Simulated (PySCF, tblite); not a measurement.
Isomers of C5H9FO3Si, one GFN2-xTB conformer each. Single-point energies are computed at PBE0/pcSseg-1 (PySCF, gas phase, no added dispersion term), electronic only.

| SMILES | GFN2-xTB relative energy (kcal/mol) |
| --- | --- |
| O=C(O)/C=C(/CCF)[SiH2]O | 0.0 |
| CCOC1=C(O[SiH2]O)[C@H]1F | 10.4 |
| C/C(=C/C(=O)O)O[SiH2]CF | 0.3 |

Conformers: `[O:1]=[C:2]([OH:3])/[CH:4]=[C:5](/[CH2:6][CH2:7][F:8])[SiH2:9][OH:10]` with O1–C2–O3–H 0°, O1–C2–C4–C5 -1°, C4–C5–C6–C7 -99°, C5–C6–C7–F8 -68°, C4–C5–Si9–O10 -60°; `[CH3:1][CH2:2][O:3][C:4]1=[C:5]([O:6][SiH2:7][OH:8])[C@H:9]1[F:10]` with C1–C2–O3–C4 66°, C2–O3–C4–C5 -9°, C4–C5–O6–Si7 155°, C5–O6–Si7–O8 178°, O6–Si7–O8–H -38°; `[CH3:1]/[C:2](=[CH:3]/[C:4](=[O:5])[OH:6])[O:7][SiH2:8][CH2:9][F:10]` with C2–C3–C4–O5 -5°, C3–C4–O6–H 180°, C1–C2–O7–Si8 -84°, C2–O7–Si8–C9 -78°, O7–Si8–C9–F10 180°.

Q: What does PBE0/pcSseg-1 give for the same structures?

A: 
```tsv
SMILES	PBE0/pcSseg-1 E (Eh)	PBE0/pcSseg-1 (kcal/mol)	GFN2-xTB (kcal/mol)	point group
O=C(O)/C=C(/CCF)[SiH2]O	-810.25141	0.0	0.0	C1
C/C(=C/C(=O)O)O[SiH2]CF	-810.23312	11.5	0.3	C1
CCOC1=C(O[SiH2]O)[C@H]1F	-810.17430	48.4	10.4	C1
```

Both levels put the same isomer lowest; measured from each level's own lowest isomer, the values differ by up to 38.0 kcal/mol (CCOC1=C(O[SiH2]O)[C@H]1F: 10.4 against 48.4). As drawn, the lowest has a C=O bond, a C(=O)–O unit and an Si–C bond, which the highest lacks; the highest has a three-membered ring, which the lowest lacks.

Q: Which frontier levels, dipoles and rotational constants go with these structures?

A: 
```
                  SMILES  HOMO (eV, PBE0/pcSseg-1)  LUMO (eV)  dipole (D)       A, B, C (MHz)
 O=C(O)/C=C(/CCF)[SiH2]O                     -8.19      -1.93        3.99  1524, 765.3, 569.5
 C/C(=C/C(=O)O)O[SiH2]CF                     -7.52      -1.13        3.11  1393, 753.3, 517.0
CCOC1=C(O[SiH2]O)[C@H]1F                     -6.71       0.60        3.56  1439, 671.3, 480.1
```

Q: What happens when harmonic zero-point energies from GFN2-xTB frequencies are added?

A: 
```csv
SMILES,ZPE (kcal/mol),electronic (kcal/mol),with ZPE (kcal/mol)
O=C(O)/C=C(/CCF)[SiH2]O,84.2,0.0,0.0
C/C(=C/C(=O)O)O[SiH2]CF,83.1,11.5,10.4
CCOC1=C(O[SiH2]O)[C@H]1F,83.1,48.4,47.3
```

The zero-point energies span 1.1 kcal/mol. The order is unchanged.

Wall time of the runs with 19 atoms in the input: PBE0/pcSseg-1 NMR shielding in PySCF (3 runs), 39 to 62 s each. They ran on one thread of Arm Neoverse V1 or Arm Neoverse V2. The times give a sense of scale. The hosts were shared, so the times are rough.
